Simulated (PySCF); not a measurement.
Ionisation energy of Fr⁶³⁺ by level of theory

Fr⁶³⁺ [Ar] 3d6 [3d3/2^4 3d5/2^2, M_J = 4] → Fr⁶⁴⁺ [Ar] 3d5 [3d3/2^4 3d5/2^1, M_J = 5/2], as a difference of total energies. Computed with PySCF 2.14 in an even-tempered Gaussian basis (15 s from 21 bohr⁻², ratio 2.8; 13 p from 27 bohr⁻², ratio 2.8; 8 d from 27 bohr⁻², ratio 2.8; 3 f from 90 bohr⁻², ratio 3), with the two-component X2C-1e Hamiltonian. Correlated levels: [Ne] frozen; the 72 highest virtual spinors dropped. "Screened" scales the spin-orbit matrix elements by Boettger's factors to mimic the two-electron term; Breit and QED terms are absent.

```csv
method,ionisation energy (eV)
GHF (spin-free),7054.7
GMP2 (spin-free),7055.7
GHF (screened spin-orbit),7015.9
GMP2 (screened spin-orbit),7015.7
```

Breit and QED terms and the two-electron picture change are absent.

The spin-free rows relax to the high-spin LS determinant and lack the spin-orbit shift.

The labels give the starting determinants; with spin-orbit coupling the two ends relaxed to ⟨J²⟩ = 20.00, ⟨L²⟩ = 13.67, ⟨S²⟩ = 2.75 and ⟨J²⟩ = 8.75, ⟨L²⟩ = 7.07, ⟨S²⟩ = 2.65.

For comparison: 7013 ± 19 eV (theoretical estimate listed by NIST; NIST Atomic Spectra Database, ionization energies).
